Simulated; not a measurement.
Reactions of C$_{2}$H$_{6}$FOTa (`[CH3][Ta]([CH3])(=[O])[F]`).

Computed with an electronic-structure code on PBE0-D4/def2-TZVP structures; ΔE is electronic, products minus reactants. CCSD(T)/CBS is the MP2 limit (def2-TZVPP, def2-QZVPP) plus CCSD(T) − MP2 in def2-TZVPP, frozen cores. This one scheme is used for every species. DFT in def2-TZVPP. Elements past krypton have def2 core potentials. For Ge, Se, Ta outer-core shells are correlated without core-valence functions, which leaves a few kJ/mol of doubt a bond. Scalar relativity is left out up to krypton. Each species was taken in one conformer, which may not be the lowest.

```json
{"reaction": "`[CH3][Ta]([CH3])(=[O])[F]` + `COC(N)(O)F` → `[CH3][Ta]([NH2])(=[O])[F]` + `COC(C)(O)F`", "CCSD(T)/CBS(def2) (kJ/mol)": "?"}
{"reaction": "`[CH3][Ta]([CH3])(=[O])[F]` + `N[CH2][GeH2][NH2]` → `[CH3][Ta]([NH2])(=[O])[F]` + `[CH3][GeH2][CH2]N`", "CCSD(T)/CBS(def2) (kJ/mol)": "-102"}
{"reaction": "`[CH3][Ta]([CH3])(=[O])[F]` + `Fc1ccsc1` → `[CH3][Ta](=[O])([F])[F]` + `Cc1ccsc1`", "CCSD(T)/CBS(def2) (kJ/mol)": "-243"}
{"reaction": "`[CH3][Ta]([CH3])(=[O])[F]` + `B[Se][SiH2]F` → `[CH3][Ta](=[O])([F])[F]` + `B[Se][SiH2]C`", "CCSD(T)/CBS(def2) (kJ/mol)": "-57"}
```

Question: Fill in the missing values. (Estimate.)

Answer: The calculation gave: `[CH3][Ta]([CH3])(=[O])[F]` + `COC(N)(O)F` → `[CH3][Ta]([NH2])(=[O])[F]` + `COC(C)(O)F`: -112.6 kJ/mol.

Largest T1 diagnostic: 0.020, for `[CH3][Ta](=[O])([F])[F]`.

Wall times of runs on species here (8 to 13 atoms): PBE0-D4/def2-TZVPP single point (11 runs), 1.2 to 3.9 s each on 2 to 4 threads, plus one NVIDIA H100 GPU for one of the runs; CCSD(T)/def2-TZVPP single point (11 runs), 2.8 s to 5.4 min each on 2 to 4 threads, plus one NVIDIA H100 GPU for 3 of the runs. They ran on various AMD EPYC, Arm Neoverse and Intel Xeon processors (where recorded). Some hosts and some GPUs were shared, and the program was a development build.
